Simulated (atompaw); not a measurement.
Ac: PAW (atompaw) pseudisation with LDA (PW92), scalar-relativistic reference atom.

- Element: actinium
- Generator: atompaw 4.2.0.5
- Type: PAW
- Functional: LDA (PW92)
- Relativity: scalar-relativistic
- Frozen core: [Xe] 4f14 5d10
- Valence charge: 11
- Reference configuration: 5f0 6s2 6p6 6d1 7s0 7p0 (charge +2)
- Partial waves: 6s (bound): rc 2.30 bohr; 7s (bound, empty): rc 3.00 bohr; 6p (bound): rc 3.00 bohr; 7p (bound, empty): rc 3.00 bohr; 6d (bound): rc 3.00 bohr; 6d channel at 2.25 Ry: rc 3.00 bohr; 5f (bound, empty): rc 3.00 bohr; 5f channel at 0.1 Ry: rc 1.60 bohr
- Local potential: bessel scheme, radius 2.00 bohr
- Core correction: smooth core density matched at 2.15 bohr
- Augmentation charge: gaussian compensation charge, radius 2.85 bohr; PAW radius 3.00 bohr; waves and projectors: custom polynom2 7 10 vanderbiltortho

All-electron outer shells of the reference configuration (LDA (PW92), scalar-relativistic, ld1.x):

```
shell  level (eV)  outermost node (bohr)  outermost maximum (bohr)
   5p     -187.82                   0.43                      0.75
   5d      -92.87                   0.45                      0.86
   6s      -53.41                   0.83                      1.45
   6p      -32.69                   0.95                      1.75
   7s      -14.15                   1.87                      3.40
   6d      -13.56                   1.17                      2.49
   5f      -12.38                   0.47                      1.25
   7p       -9.68                   2.31                      4.31
```

Results:

| Property | Result |
| --- | --- |
| Cutoffs needed | 18 Ry and 45 Ry (the cutoffs (Ry, on a coarse ladder) from which the occupation-weighted sum of valence levels, in a spherical-Bessel basis at the reference potential, stays within 10 and 1 mRy of its value at 400 Ry) |
| Ghost test | no extra level below or beside the all-electron valence levels (s, p, d, f tested) (spherical-Bessel basis up to 400 Ry, 20 bohr box) |
| Lowest eigenvalue of the overlap operator | 0.37 (s channel) |
| Overlap eigenvalues printed by atompaw (projector basis) | 0.262, 1.77, 1.92, 2.25, 154, 263, 318, 3.16e+03 |
| Share of each valence orbital outside the PAW sphere | 6s 1 %, 7s 74 %, 6p 7 %, 7p 90 %, 6d 42 %, 5f 10 % |

Generation and tests took about 11 s on one core of a shared server CPU.
